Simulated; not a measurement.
Hs II, configuration [Rn] 5f14 6d5 7s2.

All-electron calculation, non-relativistic Kohn-Sham, exchange-only LDA, spin-polarised, spherical densities, point nucleus; open shells are filled with parallel spins first (spin-orbit coupling, left out, can overturn this in heavy ions); relativity is left out, which matters for an element this heavy. Program: a radial shooting solver on a logarithmic mesh with Libxc functionals.

Energy parts (Ry):
part                    energy
total              -75070.1298
kinetic             75070.1298
electron-nucleus  -178022.8755
Hartree             28967.2158
exchange            -1084.6000

Orbitals (lengths in bohr, moments of r in powers of bohr; <r^-3> diverges for s and p1/2):
orbital  occ.  eigenvalue (Ry)      <r^2>  <r^-3>
1s up       1        -10296.25  0.0002614       -
1s down     1        -10296.24  0.0002614       -
2s up       1        -1845.737   0.003966       -
2s down     1        -1845.724   0.003966       -
2p up       3        -1795.684   0.002899   46400
2p down     3        -1795.673   0.002899   46400
3s up       1        -491.1317    0.02332       -
3s down     1        -491.1256    0.02332       -
3p up       3        -465.6690    0.02110   10870
3p down     3        -465.6634    0.02110   10870
3d up       5        -417.9175    0.01573    2013
3d down     5        -417.9093    0.01573    2013
4s up       1        -135.5751    0.09926       -
4s down     1        -135.5656    0.09925       -
4p up       3        -123.1441    0.09800    3031
4p down     3        -123.1341    0.09799    3031
4d up       5        -99.74400    0.09357   526.9
4d down     5        -99.73276    0.09356   526.9
4f up       7        -66.79287    0.08065   147.5
4f down     7        -66.78248    0.08064   147.5
5s up       1        -32.12378     0.3845       -
5s down     1        -32.10306     0.3844       -
5p up       3        -26.79866     0.4072   830.7
5p down     3        -26.77720     0.4069   830.7
5d up       5        -17.16964     0.4672   127.2
5d down     5        -17.14435     0.4662   127.3
5f up       7         -5.11246     0.6834   24.99
5f down     7         -5.06396     0.6737   25.22
6s up       1         -5.43428      1.796       -
6s down     1         -5.23987      1.767       -
6p up       3         -3.78905      2.170   144.1
6p down     3         -3.56800      2.135   149.0
6d up       5         -1.31654      3.937   13.16
6d down     0         -1.06577      4.161   13.13
7s up       1         -0.84191      11.30       -
7s down     1         -0.72169      13.18       -

The highest occupied level is 7s down at -9.819 eV. The configuration is held as typed, so some empty levels lie below it. The spin density at the nucleus is 0.013 e/bohr^3 (1s -0.069, 2s -0.082, 3s -0.161, 4s -0.071, 5s 0.089, 6s -5.263, 7s 5.571). The electron density at the nucleus is 9.131e+05 e/bohr^3. Summed over all electrons, <r^2> = 81.22 bohr^2, which gives a Langevin (diamagnetic) susceptibility term of -64.3 x 10^-6 cm^3/mol. The density falls to 0.001 e/bohr^3 at r = 4.70 bohr. Virial ratio -V/T = 2.00000.

Timing: the run behind this took 0.46 s of wall time on one thread (processor not recorded).
